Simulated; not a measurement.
The gradient vanishes at this geometry of Ge2H10Si2 (drawn as [GeH3][SiH2][SiH2][GeH3]).

```xyz
14

Ge     0.7547    -1.9742    -0.9976
Si    -0.1002     0.1431    -1.7174
Si    -0.6389     1.6026     0.0611
Ge    -0.2060     0.6786     2.2269
H      2.0480    -1.7900    -0.1664
H     -0.2818    -2.7110    -0.1143
H      1.0835    -2.8749    -2.2137
H     -1.3246    -0.0968    -2.5488
H      0.9254     0.7927    -2.5972
H     -2.0920     1.9633    -0.0180
H      0.1513     2.8688    -0.0811
H     -0.5817     1.6888     3.3390
H     -1.0307    -0.6134     2.4462
H      1.2929     0.3224     2.3812
```
Charge 0, spin multiplicity 1.

Task: Minimum or saddle, according to PBE/def2-TZVP, restricted?

Result: First-order saddle, 48i cm⁻¹. Vibrational wavenumbers (cm⁻¹): 48i, 43, 72, 95, 116, 297 (the lowest ones). The lowest imaginary mode moves mainly H9, H10, H8, H11, H6. Stepping along it and relaxing lowers the energy by 1.12 kcal/mol: the bonds are kept (that point against this one: another conformation, Ge–Si–Si–Ge torsions 63° against 0°), and the point group is then C2 (minimum). Another start of this set ends 0.21 kcal/mol lower than the final point (same bonds; that end against this one: another conformation, Ge–Si–Si–Ge torsions 180° against 63°; C2h).
